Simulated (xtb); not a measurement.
xtb was given this input:
```
$ xtb mol.xyz --gfn 2 --chrg -1 --opt --json

# file mol.xyz
8

C      1.09872441     0.20418271    -0.17491149
C      0.15031807     0.77835788     0.06799607
H      1.57936879    -0.92770937     0.00986249
H      2.11853741     0.77058836    -0.03244679
C     -1.15616864    -0.39995272     0.09236615
H     -0.84665013    -1.55924573     0.06992498
H     -1.68562277    -0.34753397     0.90984815
H     -1.83349199    -0.49768563    -0.84884953
```

Task: What does this run give for the HOMO-LUMO gap, total energy at the end of the optimisation?

Result: 
```
Quantity                                         Result
-------------------------------------------  ----------
HOMO-LUMO gap                                   4.08 eV
total energy at the end of the optimisation  -9.0172 Eh
```
